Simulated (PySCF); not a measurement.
ScCl₂, SMILES [Cl][Sc+][Cl], charge +1. Atoms are numbered in the order given.

```xyz
3

Sc     0.0000     0.0000     0.7329
Cl     0.0000    -1.8484    -0.4526
Cl     0.0000     1.8484    -0.4526
```
Charge +1, spin multiplicity 1.

The structure is a stationary point at B3LYP-D3(BJ)/def2-TZVP. The multiplicity is an assumed one; other spin states were not compared. The isomer is the one that the SMILES or the coordinates give; other isomers of the formula were not compared.

Computed with B3LYP/def2-TZVPD (PySCF).

ESP charges are fitted to the potential on shells at 1.4 to 2.0 van der Waals radii. Atomic charges (e):

```
atom    IAO  meta-Löwdin  ESP fit
----  -----  -----------  -------
Sc1    1.39          ___     1.46
Cl2   -0.19          ___    -0.23
Cl3   -0.19          ___    -0.23
```

**Question.** Complete the blanks. (The exact figures need the calculation; the answer reports its results.)

**Answer.** 
- Sc1, meta-Löwdin: 1.39
- Cl2, meta-Löwdin: -0.20
- Cl3, meta-Löwdin: -0.20
